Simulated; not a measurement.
Reactions of CH₅GeNS, SMILES `N=[C](S)[GeH3]`.

Program: an electronic-structure code. Geometries: PBE0-D4/def2-TZVP. ΔE: electronic, gas phase. CBS: MP2 limit from def2 TZ/QZ plus the TZ coupled-cluster correction, frozen cores. This one scheme is used for every species, atoms too. No spin–orbit coupling; open shells (•) take unrestricted orbitals. Spin–orbit coupling would lower the free atoms: a little for C, S; clearly for Ge. For Ge outer-core shells are correlated without core-valence functions, so the limit isn't a true one: a few kJ/mol of doubt a bond, and 10 to 20 or more in all where bonds break to atoms. Scalar relativity is left out up to krypton. Each species was taken in one conformer, which may not be the lowest.

**Question.** Order these by ΔE at CCSD(T)/CBS, lowest first. (Estimate.)
A. `N=[C](S)[GeH3]` → C• + Ge• + 5 H• + N• + S•
B. `N=[C](S)[GeH3]` → `[GeH2]` + `N=CS`
C. `N=[C](S)[GeH3]` → `[NH2][GeH2][CH]=S`
D. `N=[C](S)[GeH3]` + `[SiH3][SiH2]S` → `[SiH3][SiH2][S][GeH3]` + `N=CS`
E. `N=[C](S)[GeH3]` + `OBCO` → `O[BH][GeH3]` + `N=C(S)CO`
F. `N=[C](S)[GeH3]` + `[OH][Ge]([OH])([OH])[SiH3]` → `[OH][Ge]([OH])([SiH3])[GeH3]` + `N=C(O)S`
G. `N=[C](S)[GeH3]` + `[F][GeH2][O][SiH3]` → `[F][GeH2][O][GeH3]` + `N=C([SiH3])S`

**Answer.** D (-67.5 kJ/mol), C (-31.0 kJ/mol), E (+10.2 kJ/mol), F (+35.0 kJ/mol), G (+59.0 kJ/mol), B (+154.8 kJ/mol), A (+2862.4 kJ/mol).

Largest T1 diagnostic: 0.014, for `N=C([SiH3])S`.

Wall times of runs on species here (3 to 13 atoms): PBE0-D4/def2-TZVP relaxation (15 runs), 2.7 to 87 s each on 2 to 4 threads, plus one NVIDIA H100 GPU for 2 of the runs; PBE0-D4/def2-TZVP vibrational analysis (7 runs), 3 s to 2.1 min each on 2 to 4 threads. They ran on various AMD EPYC, Arm Neoverse and Intel Xeon processors (where recorded). Some hosts and some GPUs were shared, and the program was a development build.
